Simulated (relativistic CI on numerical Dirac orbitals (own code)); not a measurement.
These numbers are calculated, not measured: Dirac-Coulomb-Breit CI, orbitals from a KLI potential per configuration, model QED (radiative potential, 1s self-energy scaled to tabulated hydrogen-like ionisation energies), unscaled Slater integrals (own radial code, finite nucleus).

The strongest absorption lines from the ground level of an ion, among the configurations computed and to levels below about 1040 eV (vacuum wavelength in nm, gf): 1.4135 (0.6), 1.4195 (0.41), 1.4244 (0.16), 1.4338 (0.039), 1.4342 (0.033), 1.4385 (0.11), 3.8395 (2.1), 11.829 (0.35).

Question: Which ion is it?
A. Lv⁵⁵⁺
B. Hs⁴⁹⁺
C. Hs⁴⁷⁺
D. Rf⁴³⁺

Answer: C. Hs⁴⁷⁺ has 61 electrons and the ground level 4d10 4f14 5s 2S_1/2; the strongest line goes to 4d10 4f14 5p 2P°_3/2. The pattern of lines fixes the number of electrons, and along that sequence the line energies rise steadily with the charge (about as its square where n changes within one kind of shell, about linearly where n is kept but much faster in heavy ions where fine structure, which grows about as Z⁴, sets the gap, and irregularly where shells cross), which fixes Z. Configurations outside the model, such as inner-shell arrays, can give stronger lines. At this charge energies of transitions that change n are usually good to better than 1 %, and those within a shell (Δn = 0) to a few per cent.

LS names give the leading component of a level, which can be under half, so a name can repeat, a term be missing and a line seem to break the LS rules.

Cost: the calculation behind this took 2.4 s on one thread (processor not recorded).
